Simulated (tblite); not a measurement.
C₇H₁₉NSi.
Bonds: C1–Si2, Si2–N3, N3–C4, C4–C5, C4–C6, N3–C7, C7–C8, C7–C9. Hydrogens: H10, H11, H12 on C1; H13, H14 on Si2; H15 on C4; H16, H17, H18 on C5; H19, H20, H21 on C6; H22 on C7; H23, H24, H25 on C8; H26, H27, H28 on C9.

Computed with GFN2-xTB (tblite), gas phase: L-BFGS steps from a force-field or distance-geometry start until the largest atomic force falls under 0.01 eV/Å.

The end geometry, which sets the zero of energy:
```
atom  x, y, z in Å
C1      2.8648   -0.7074   -1.1980
Si2     1.0716   -1.3071   -1.0945
N3      0.0685   -0.1219   -0.3584
C4     -1.3744   -0.2997   -0.3171
C5     -1.7692   -1.6682    0.2354
C6     -2.0089   -0.0839   -1.6927
C7      0.6032    1.0103    0.3793
C8      0.3860    0.8788    1.8908
C9      0.0676    2.3475   -0.1415
H10     3.4495   -1.4407   -1.7426
H11     2.9554    0.2372   -1.7239
H12     3.3214   -0.5948   -0.2202
H13     1.0947   -2.5862   -0.3555
H14     0.6052   -1.5749   -2.4648
H15    -1.7848    0.4564    0.3588
H16    -2.8423   -1.7042    0.4105
H17    -1.2552   -1.8569    1.1742
H18    -1.5042   -2.4523   -0.4675
H19    -1.6846   -0.8572   -2.3822
H20    -1.7191    0.8826   -2.0957
H21    -3.0931   -0.1195   -1.6130
H22     1.6813    1.0071    0.2062
H23     0.8977    1.6858    2.4100
H24     0.7886   -0.0702    2.2368
H25    -0.6688    0.9225    2.1512
H26     0.2353    2.4182   -1.2135
H27    -0.9963    2.4593    0.0517
H28     0.5893    3.1666    0.3480
```

Problem. These geometries come from the run, each turned onto the end geometry. Order them by energy, lowest first.
A.
```
atom  x, y, z in Å
C1      2.8592   -0.6582   -1.2329
Si2     1.0646   -1.2599   -1.1792
N3      0.0719   -0.1321   -0.3471
C4     -1.3711   -0.3047   -0.3073
C5     -1.7653   -1.6405    0.3228
C6     -2.0053   -0.1693   -1.6924
C7      0.6079    0.9857    0.4113
C8      0.3095    0.8700    1.9101
C9      0.1435    2.3334   -0.1523
H10     3.4298   -1.3149   -1.8800
H11     2.9512    0.3472   -1.6299
H12     3.3292   -0.6802   -0.2553
H13     1.0651   -2.5947   -0.5427
H14     0.6092   -1.4139   -2.5711
H15    -1.7825    0.4926    0.3189
H16    -2.8440   -1.6895    0.4550
H17    -1.2872   -1.7515    1.2920
H18    -1.4538   -2.4626   -0.3138
H19    -1.7657   -1.0303   -2.3085
H20    -1.6360    0.7220   -2.1908
H21    -3.0864   -0.0954   -1.5993
H22     1.6935    0.9477    0.2986
H23     0.8570    1.6346    2.4549
H24     0.6251   -0.1054    2.2740
H25    -0.7499    0.9917    2.1212
H26     0.4055    2.3966   -1.2060
H27    -0.9320    2.4630   -0.0553
H28     0.6360    3.1458    0.3771
```
B.
```
atom  x, y, z in Å
C1      3.0260   -0.8297   -0.7029
Si2     1.2423   -1.4608   -0.6915
N3      0.0416   -0.2308   -0.4622
C4     -1.3204   -0.6674   -0.1391
C5     -1.6794   -1.9281   -0.9229
C6     -2.4107    0.3700   -0.4259
C7      0.5176    1.0685    0.0148
C8      0.4709    1.2154    1.5492
C9     -0.0461    2.3081   -0.6978
H10     3.6669   -1.6902   -0.8485
H11     3.2342   -0.1367   -1.5080
H12     3.3289   -0.3581    0.2241
H13     1.2126   -2.4682    0.3896
H14     1.0069   -2.0940   -1.9966
H15    -1.3907   -0.9158    0.9341
H16    -2.7374   -2.1454   -0.7933
H17    -1.1046   -2.7820   -0.5826
H18    -1.4879   -1.7689   -1.9788
H19    -2.3302    0.7146   -1.4542
H20    -2.3571    1.2105    0.2619
H21    -3.3884   -0.0971   -0.2974
H22     1.5659    1.0810   -0.2836
H23     1.4771    1.3791    1.9289
H24     0.0794    0.3162    2.0156
H25    -0.1543    2.0493    1.8552
H26     0.2046    2.2626   -1.7563
H27    -1.1149    2.4406   -0.6053
H28     0.4266    3.1843   -0.2545
```
C.
```
atom  x, y, z in Å
C1      2.8612   -0.6859   -1.2079
Si2     1.0679   -1.2858   -1.1387
N3      0.0697   -0.1197   -0.3663
C4     -1.3724   -0.3004   -0.3195
C5     -1.7649   -1.6509    0.2780
C6     -2.0094   -0.1345   -1.7003
C7      0.6057    1.0013    0.3877
C8      0.3570    0.8698    1.8943
C9      0.1000    2.3490   -0.1372
H10     3.4479   -1.3929   -1.7844
H11     2.9550    0.2837   -1.6856
H12     3.3061   -0.6225   -0.2203
H13     1.0808   -2.5857   -0.4386
H14     0.6076   -1.5013   -2.5205
H15    -1.7831    0.4777    0.3312
H16    -2.8393   -1.6858    0.4447
H17    -1.2553   -1.8057    1.2251
H18    -1.4947   -2.4598   -0.3953
H19    -1.7127   -0.9504   -2.3526
H20    -1.6932    0.8042   -2.1468
H21    -3.0938   -0.1320   -1.6144
H22     1.6866    0.9816    0.2381
H23     0.9131    1.6381    2.4271
H24     0.6920   -0.1071    2.2351
H25    -0.6963    0.9825    2.1414
H26     0.3009    2.4306   -1.2028
H27    -0.9685    2.4687    0.0239
H28     0.6112    3.1604    0.3761
```
D.
```
atom  x, y, z in Å
C1      3.0012   -0.7909   -0.8863
Si2     1.2275   -1.4628   -0.8128
N3      0.0743   -0.2618   -0.3527
C4     -1.3113   -0.6287   -0.0679
C5     -1.6897   -1.9589   -0.7145
C6     -2.3426    0.4059   -0.5392
C7      0.5625    1.0131    0.1685
C8      0.1957    1.2591    1.6330
C9      0.2025    2.2177   -0.7111
H10     3.6661   -1.5543   -1.2778
H11     3.0979    0.0776   -1.5287
H12     3.3762   -0.5237    0.0967
H13     1.2886   -2.5881    0.1495
H14     0.9065   -1.9852   -2.1457
H15    -1.4305   -0.7496    1.0216
H16    -2.7130   -2.2089   -0.4420
H17    -1.0491   -2.7693   -0.3869
H18    -1.6279   -1.8849   -1.7962
H19    -2.1711    0.6711   -1.5786
H20    -2.3347    1.3060    0.0667
H21    -3.3382   -0.0262   -0.4582
H22     1.6499    0.9446    0.1261
H23     0.6994    2.1573    1.9833
H24     0.5234    0.4212    2.2446
H25    -0.8745    1.3935    1.7674
H26     0.3159    1.9474   -1.7584
H27    -0.8097    2.5686   -0.5441
H28     0.8838    3.0371   -0.4844
```
E.
```
atom  x, y, z in Å
C1      2.8212   -0.5833   -1.2675
Si2     1.0627   -1.2729   -1.1331
N3      0.0644   -0.2324   -0.1956
C4     -1.3804   -0.4053   -0.1767
C5     -1.7342   -1.8537    0.1582
C6     -2.0591   -0.0065   -1.4920
C7      0.6155    0.9413    0.4666
C8      0.1670    1.0656    1.9258
C9      0.3356    2.2263   -0.3193
H10     3.4165   -1.2466   -1.8856
H11     2.8604    0.4043   -1.7153
H12     3.3020   -0.5306   -0.2968
H13     1.1999   -2.5914   -0.4893
H14     0.5453   -1.4339   -2.4999
H15    -1.7869    0.2357    0.6127
H16    -2.8097   -1.9724    0.2733
H17    -1.2495   -2.1536    1.0825
H18    -1.4019   -2.5149   -0.6388
H19    -1.7762   -0.6984   -2.2797
H20    -1.7790    0.9990   -1.7977
H21    -3.1372   -0.0555   -1.3549
H22     1.6983    0.7964    0.4871
H23     0.8525    1.7233    2.4563
H24     0.1820    0.0872    2.3963
H25    -0.8336    1.4829    2.0171
H26     0.6525    2.0844   -1.3525
H27    -0.7269    2.4621   -0.3178
H28     0.8780    3.0699    0.1083
```

Solution. C (0.002 eV), A (0.006 eV), E (0.053 eV), D (0.273 eV), B (0.502 eV).

In the order of the answer:

```
step  E above end (eV)  largest force (eV/Å)  rms force component (eV/Å)  rms distance from end (Å)  rms bond change (Å)  bond most changed (Å)
 244             0.002                  0.03                       0.011                      0.058                0.000          C1–Si2 -0.001
 222             0.006                  0.04                       0.011                      0.124                0.001         Si2–H13 +0.001
 178             0.053                  0.11                       0.037                      0.310                0.002         Si2–H13 -0.004
 108             0.273                  0.09                       0.023                      0.965                0.004          Si2–N3 +0.009
  22             0.502                  0.18                       0.049                      1.106                0.005          Si2–N3 +0.016
```

What follows is the cost of the whole relaxation. On one thread, Arm Neoverse N1 (aarch64), no GPU, shared host, this took 5.0 s wall.
